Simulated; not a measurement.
Input (CCSD(T)/def2-SVPD):

Input:
```yaml
crystal:
  periodic: [false, false, false]
  atoms:
    - {symbol: In, position_ang: [0.00000000, 0.00000000, 0.00000000]}
    - {symbol: I, position_ang: [-0.00000000, -0.00000000, -2.56752908]}
    - {symbol: I, position_ang: [0.00000000, 0.00000000, 2.56752908]}
basis:
  gaussian:
    orbitals: def2-SVPD
total_charge: 1
magnetization: {spin_polarized: false}
correlation: {method: ccsd_t, electrons: outside_noble_gas}
output: {forces: true}
```

Output:

```
Functional definition: HF
integrals: 0.18 GiB planned
1310 factors; integrals over basis functions are off by at most 2.4e-4 eV
mean field: 0.60 GiB planned
mean field evaluation 1: about -21287.7526 eV, gradient 1.9e1 eV
mean field evaluation 2: about -21287.8507 eV, gradient 1.9e1 eV
mean field evaluation 4: about -21289.3090 eV, gradient 1.2e0 eV
mean field evaluation 8: about -21289.3237 eV, gradient 2.1e-5 eV
mean field evaluation 16: about -21289.1577 eV, gradient 1.1e0 eV
mean field -21289.32372187 eV, -782.3682163567 hartree, gradient 3.3e-6 eV, S^2 0.000000; 0 other end points of the search recorded, 0 dependent functions left out
27 core orbitals not correlated
reference -21289.32372187 eV, -782.3682163567 hartree; 8, 8 occupied and 67, 67 virtual orbitals, 1310 factors
densities: 0.43 GiB planned
second order -6.37677073 eV of doubles, -0.00000000 eV of singles
coupled cluster: 0.30 GiB planned
cycle   1  -6.79855432 eV  change   -4.2e-1 eV  update   7.8e-2
cycle   2  -6.96370381 eV  change   -1.7e-1 eV  update   2.5e-2
cycle   3  -7.00318014 eV  change   -3.9e-2 eV  update   1.4e-2
cycle   4  -7.00048849 eV  change    2.7e-3 eV  update   3.6e-3
cycle   5  -6.99916867 eV  change    1.3e-3 eV  update   1.1e-3
cycle   6  -6.99908461 eV  change    8.4e-5 eV  update   3.0e-4
cycle   7  -6.99908707 eV  change   -2.5e-6 eV  update   9.2e-5
cycle   8  -6.99910003 eV  change   -1.3e-5 eV  update   3.3e-5
cycle   9  -6.99909764 eV  change    2.4e-6 eV  update   1.1e-5
cycle  10  -6.99909505 eV  change    2.6e-6 eV  update   3.3e-6
perturbative correction -0.24357308 eV, -0.0089511456 hartree
the calculation of the forces begins
Total energy: -21296.56639000 eV, -782.6343795014 hartree
Atom 0 at     0.000000     0.000000     0.000000 Å, force     0.000000     0.000000     0.000000 eV/Å
Atom 1 at    -0.000000    -0.000000    -2.567529 Å, force    -0.000000    -0.000000    -0.478177 eV/Å
Atom 2 at     0.000000     0.000000     2.567529 Å, force    -0.000000     0.000000     0.478177 eV/Å
Dipole moment:    -0.000000     0.000000     0.000000 e Å
```
